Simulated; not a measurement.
Results of a calculation; reference values are marked as such.
All-electron atom: Rg XL in [Kr] 4d10 4f14 5s2 5p(1/2: 1, 3/2: 4) 5d(3/2: 4, 5/2: 1) (not the ground configuration).

Level of theory: Dirac Kohn-Sham, PBE, spin-unpolarised, spherical densities, finite nucleus; Fermi nuclear charge, rms radius 6.05 fm (estimated from 0.836 A^(1/3) + 0.57 fm) (a radial shooting solver on a logarithmic mesh with Libxc functionals).

Energy parts (hartree):
total: -45440.2532
kinetic: 64463.2796
electron-nucleus: -121789.6005
Hartree: 12518.7184
exchange-correlation: -632.6507

Orbitals (lengths in bohr, moments of r in powers of bohr; <r^-3> diverges for s and p1/2; r(max) is where P^2 peaks):
\begin{tabular}{lrrrrrrr}
orbital & occ. & eigenvalue (hartree) & <r^4> & <1/r> & <r^-3> & r(max) & small-component weight \\ \hline
1s1/2 & 2 & -6911.119 & 6.626e-08 & 181.6 & - & 0.005412 & 2.01e-01 \\
2s1/2 & 2 & -1436.830 & 7.990e-06 & 48.51 & - & 0.03526 & 4.95e-02 \\
2p1/2 & 2 & -1401.574 & 4.172e-06 & 49.16 & - & 0.02311 & 5.02e-02 \\
2p3/2 & 4 & -1023.017 & 0.00001221 & 28.45 & 71580 & 0.03495 & 3.81e-02 \\
3s1/2 & 2 & -419.1880 & 0.0002863 & 17.05 & - & 0.1013 & 1.74e-02 \\
3p1/2 & 2 & -401.7951 & 0.0002307 & 17.11 & - & 0.09218 & 1.75e-02 \\
3p3/2 & 4 & -310.2429 & 0.0004983 & 11.60 & 19440 & 0.1151 & 1.39e-02 \\
3d3/2 & 4 & -282.7998 & 0.0002997 & 11.50 & 3521 & 0.08702 & 1.38e-02 \\
3d5/2 & 6 & -266.9467 & 0.0003645 & 10.66 & 2362 & 0.09264 & 1.31e-02 \\
4s1/2 & 2 & -152.0621 & 0.005261 & 7.310 & - & 0.2238 & 6.86e-03 \\
4p1/2 & 2 & -143.5480 & 0.005046 & 7.245 & - & 0.2178 & 6.80e-03 \\
4p3/2 & 4 & -117.1045 & 0.009638 & 5.371 & 5802 & 0.2592 & 5.44e-03 \\
4d3/2 & 4 & -103.8084 & 0.009003 & 5.211 & 1032 & 0.2448 & 5.22e-03 \\
4d5/2 & 6 & -99.43692 & 0.01049 & 4.914 & 669.1 & 0.2554 & 4.94e-03 \\
4f5/2 & 6 & -82.13160 & 0.008228 & 4.713 & 183.8 & 0.2079 & 4.60e-03 \\
4f7/2 & 8 & -80.82348 & 0.008819 & 4.603 & 166.9 & 0.2123 & 4.48e-03 \\
5s1/2 & 2 & -70.62179 & 0.06394 & 3.554 & - & 0.4371 & 2.86e-03 \\
5p1/2 & 1 & -66.69475 & 0.06731 & 3.478 & - & 0.4393 & 2.78e-03 \\
5p3/2 & 4 & -57.94023 & 0.1132 & 2.793 & 1997 & 0.5069 & 2.33e-03 \\
5d3/2 & 4 & -51.95015 & 0.1270 & 2.658 & 345.3 & 0.5142 & 2.17e-03 \\
5d5/2 & 1 & -50.50027 & 0.1424 & 2.550 & 225.4 & 0.5310 & 2.08e-03 \\
\end{tabular}

The highest occupied level is 5d5/2 at -1374.2 eV. Summed over all electrons, <r^2> = 6.009 bohr^2, which gives a Langevin (diamagnetic) susceptibility term of -4.76 x 10^-6 cm^3/mol.

Cost: the calculation behind this took 0.15 s on one thread (processor not recorded).
